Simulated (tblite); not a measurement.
C5H8FO (doublet state).
Numbering: `[CH3:1][C@@H:2]([O:3])/[CH:4]=[CH:5]\[CH2:6][F:7]` (hydrogens: H8, H9, H10 on C1; H11 on C2; H12 on C4; H13 on C5; H14, H15 on C6)

Computed geometry: GFN2-xTB, gas phase. This method treats the open shell by occupation alone, without spin polarisation.

(1) Give the optimised bond lengths and angles.

Results:

(1) 
| bond | length (pm) |
| --- | --- |
| C1–C2 | 154.3 |
| C2–O3 | 132.9 |
| C2–C4 | 152.7 |
| C4=C5 | 132.5 |
| C5–C6 | 148.3 |
| C6–F7 | 136.9 |
| C1–H8, C1–H9, C1–H10 | 108.7 |
| C2–H11 | 111.7 |
| C4–H12 | 107.9 |
| C5–H13 | 108.3 |
| C6–H14 | 109.6 |
| C6–H15 | 112.9 |

Bonds in one row agree within 1 pm and their mean is given. A selection of angles:
| angle | degrees |
| --- | --- |
| C2–C1–H8 | 111.0 |
| C2–C1–H9 | 109.2 |
| H8–C1–H9 | 109.4 |
| H9–C1–H10 | 108.4 |
| C1–C2–O3 | 114.8 |
| C1–C2–C4 | 108.2 |
| C1–C2–H11 | 108.0 |
| O3–C2–C4 | 114.4 |
| O3–C2–H11 | 107.5 |
| C4–C2–H11 | 103.1 |
| C2–C4–C5 | 122.8 |
| C2–C4–H12 | 115.1 |
| C5–C4–H12 | 121.9 |
| C4–C5–C6 | 123.1 |
| C4–C5–H13 | 120.7 |
| C6–C5–H13 | 116.1 |
| C5–C6–F7 | 112.1 |
| C5–C6–H14 | 113.1 |
| C5–C6–H15 | 106.6 |
| F7–C6–H14 | 107.2 |
| F7–C6–H15 | 110.0 |
| H14–C6–H15 | 107.7 |

Torsions: C1–C2–C4–C5 -111° (anticlinal); C2–C4–C5–C6 -7° (synperiplanar); C4–C5–C6–F7 132° (anticlinal).

Of the pairs four or more bonds apart, O3···H15 is among the closest relative to their van der Waals radii: 1.64 Å, 60 % of the sum of Bondi's values. C5 (carbon bonded to 2 C and H) is planar (angles 123.1°, 120.7° and 116.1°, sum 359.9°, 0.02 Å off the plane of its three neighbours). C4 (carbon bonded to 2 C and H) is planar (angles 122.8°, 121.9° and 115.1°, sum 359.8°, 0.03 Å off the plane of its three neighbours). The 4 C–C bonds span 1.325 Å (C4=C5, drawn double) to 1.543 Å (C1–C2, drawn single), a spread of 0.218 Å.

Point group: C1 (no symmetry element, even within 0.4 Å). Its GFN2-xTB frequencies are all real (lowest 50 cm⁻¹).

The run took 0.43 s of wall time on one thread, Arm Neoverse V2 (aarch64), no GPU, on a shared host. That covers the optimisation of the geometry.

One conformer stands for the species.
